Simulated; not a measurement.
The gradient vanishes at this geometry of C2H8OSi.

```xyz
12

C      0.4102     0.1152    -0.7328
Si    -1.2284    -0.4858    -0.0629
O     -1.7587     0.4055     1.2250
C      1.5461     0.1044     0.2873
H      0.6592    -0.5177    -1.5940
H      0.2701     1.1236    -1.1407
H     -2.2389    -0.4616    -1.1612
H     -1.0939    -1.8686     0.4616
H     -2.0898     1.2863     1.0486
H      2.4816     0.4676    -0.1457
H      1.7295    -0.9043     0.6665
H      1.3130     0.7354     1.1483
```
Charge 0, spin multiplicity 1.

### Question
A frequency calculation with PBE0/def2-TZVP, restricted follows. What does it show?

### Answer
Minimum. Modes (cm⁻¹): 91, 159, 168, 220, 317, 567, 633, 683, 758, 839, 887, 906, 949, 985, 996, 1055, 1256, 1265, 1407, 1438, 1494, 1498, 2188, 2232, 3030, 3045, 3069, 3113, 3120, 3931. Another start of this set ends 14.0 kcal/mol lower at this level (C[SiH](C)O; Cs).
